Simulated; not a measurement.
Reaction (cleavage of the Si–B bond): `CB(C)[SiH2]F` + `OC[SeH]` → `F[SiH2]OC[SeH]` + `CBC`

Isolated molecules relaxed with PBE0-D4/def2-TZVP; ΔE leaves out vibrations. CCSD(T)/CBS adds triple-zeta CCSD(T) − MP2 to the extrapolated MP2 energy (def2 sets, frozen cores). Functionals use def2-TZVPP. B3LYP here is the variant with VWN-RPA as its local correlation; programs differ in this. HSE06 is defined as in plane-wave codes. For Se outer-core shells are correlated without core-valence functions, which leaves a few kJ/mol of doubt a bond. Scalar relativity is left out up to krypton. Each species was taken in one conformer, which may not be the lowest.

```json
{"level": "PBE0-D4", "ΔE (kJ/mol)": "-116.5", "difference from CCSD(T)/CBS": "16.0"}
{"level": "B3LYP-D4", "ΔE (kJ/mol)": "-130.4", "difference from CCSD(T)/CBS": "2.1"}
{"level": "HSE06-D4", "ΔE (kJ/mol)": "-116.2", "difference from CCSD(T)/CBS": "16.3"}
{"level": "CAM-B3LYP-D4", "ΔE (kJ/mol)": "-135.9", "difference from CCSD(T)/CBS": "-3.4"}
{"level": "r2SCANh", "ΔE (kJ/mol)": "-127.7", "difference from CCSD(T)/CBS": "4.8"}
{"level": "BHLYP", "ΔE (kJ/mol)": "-139.1", "difference from CCSD(T)/CBS": "-6.6"}
{"level": "LC-ωPBE", "ΔE (kJ/mol)": "-123.1", "difference from CCSD(T)/CBS": "9.4"}
{"level": "MP2/def2-TZVPP", "ΔE (kJ/mol)": "-140.2", "difference from CCSD(T)/CBS": "-7.7"}
{"level": "MP2/def2-QZVPP", "ΔE (kJ/mol)": "-141.0", "difference from CCSD(T)/CBS": "-8.5"}
{"level": "MP2/CBS(def2)", "ΔE (kJ/mol)": "-140.6", "difference from CCSD(T)/CBS": "-8.1"}
{"level": "CCSD(T)/CBS", "ΔE (kJ/mol)": "-132.5", "difference from CCSD(T)/CBS": "0"}
```

Question: What do rigid-rotor, harmonic-oscillator terms from PBE0-D4/def2-TZVP frequencies (298.15 K, 1 bar) make of the CCSD(T)/CBS value? (Best estimate.)

Answer: the program gave: ΔZPE = -1.8 kJ/mol, ΔH = -135.5 kJ/mol, ΔS = -12 J/(mol·K), ΔG = -131.9 kJ/mol. Modes under 50 cm⁻¹ make the entropy rough.

Largest T1 diagnostic among the species: 0.011.

From r2SCAN to r2SCAN0 (25 % exact exchange), in def2-TZVPP and without D4, ΔE moves by −3.6 kJ/mol. Leaving LDA and LC-ωPBE aside and taking each functional with its dispersion term where it has one, the values, not all of them listed here, spread over 32.7 kJ/mol, from BHLYP-D4 to PBE-D4. LDA lies −6.1 kJ/mol from PBE without D4.

CCSD(T)/CBS has its own doubt, a few kJ/mol and more with outer-core shells, so smaller differences from it don't rank the levels.

Wall-clock times of runs on species here (7 to 13 atoms): LC-wPBE/def2-TZVPP single point (3 runs), 1.9 to 2.7 s each on 2 to 4 threads; PBE0-D4/def2-TZVPP single point (4 runs), 2.1 to 3.4 s each on 2 to 4 threads; CAM-B3LYP-D4/def2-TZVPP single point (4 runs), 2.6 to 3.8 s each on 2 to 4 threads; HSE06-D4/def2-TZVPP single point, 4.8 s on 2 threads; PBE0-D4/def2-TZVP relaxation (4 runs), 25 to 52 s each on 2 to 4 threads; PBE0-D4/def2-TZVP vibrational analysis (4 runs), 61 s to 2.2 min each on 2 to 4 threads. They ran on Arm Neoverse V2 or Intel Xeon Platinum 8488C (where recorded). Some hosts were shared, so the times are rough. The program was a development build.
